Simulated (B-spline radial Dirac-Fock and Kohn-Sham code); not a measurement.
## The Sb-like isoelectronic sequence (51 electrons), Z = 83 to 103

These are calculated numbers from an atomic code on a B-spline grid; the model is Dirac-Fock (average of configuration) total-energy differences with a finite nucleus, the Breit interaction including its frequency dependence, and self-energy and vacuum-polarisation corrections. Binding energies in eV, tabulated ground configurations ([Kr] 4d10 4f5 throughout). No correlation.

```tsv
ion	1s	2s	2p3/2	3d3/2	outermost level	NIST ionisation energy
Bi³²⁺	91705.2	17576.2	14601.2	3860.1	1223.7 (4f)	1250 ± 60
Po³³⁺	94332.5	18170.3	15046.2	4018.1	1292.7 (4f)	1320 ± 70
At³⁴⁺	97013.0	18779.0	15498.4	4179.5	1363.5 (4f)	1380 ± 70
Rn³⁵⁺	99741.6	19401.4	15957.9	4344.1	1435.9 (4f)	1460 ± 70
Fr³⁶⁺	102527.8	20039.3	16424.6	4512.0	1510.1 (4f)	1530 ± 80
Ra³⁷⁺	105368.2	20692.3	16898.5	4683.3	1586.0 (4f)	1610 ± 80
Ac³⁸⁺	108267.4	21361.4	17379.7	4857.9	1663.6 (4f)	1680 ± 80
Th³⁹⁺	111217.7	22045.4	17868.2	5035.8	1742.9 (4f)	1760 ± 90
Pa⁴⁰⁺	114234.6	22747.2	18363.9	5217.0	1824.0 (4f)	1830 ± 90
U⁴¹⁺	117300.5	23464.1	18867.0	5401.7	1906.7 (4f)	1910 ± 100
Np⁴²⁺	120440.6	24200.3	19377.3	5589.6	1991.2 (4f)	1990 ± 100
Pu⁴³⁺	123629.5	24952.0	19895.0	5780.9	2077.4 (4f)	2070 ± 100
Am⁴⁴⁺	126890.0	25723.2	20420.0	5975.6	2165.3 (4f)	2160 ± 110
Cm⁴⁵⁺	130223.2	26514.4	20952.3	6173.7	2254.9 (4f)	2240 ± 110
Bk⁴⁶⁺	133618.5	27323.9	21492.0	6375.2	2346.2 (4f)	2320 ± 120
Cf⁴⁷⁺	137081.0	28153.1	22039.1	6580.1	2439.2 (4f)	2410 ± 120
Es⁴⁸⁺	140616.3	29003.0	22593.5	6788.3	2534.0 (4f)	2490 ± 120
Fm⁴⁹⁺	144222.0	29873.7	23155.3	7000.0	2630.4 (4f)	2590 ± 120
Md⁵⁰⁺	?	?	?	?	?	?
No⁵¹⁺	151666.3	31682.2	24301.2	7433.7	2828.4 (4f)	2760 ± 140
Lr⁵²⁺	155501.2	32620.1	24885.3	7655.7	2930.0 (4f)	2860 ± 150
```

Task: Fill in the row of Md⁵⁰⁺.

Result: 1s 147905.5, 2s 30766.6, 2p3/2 23724.6, 3d3/2 7215.2, outermost 2728.5 (4f), NIST 2680 ± 140 eV.

NIST's values are for the lowest levels; a dash marks a value that is missing or belongs to another shell. Their kind here: theoretical. Where a p, d or f shell is open in either ion the computed value averages over both j values and all terms, while the table refers to the lowest levels; that difference holds spin-orbit splitting (largest in heavy or highly charged ions), term energies where several electrons share open shells, and correlation, and it can reach 10 % or more.
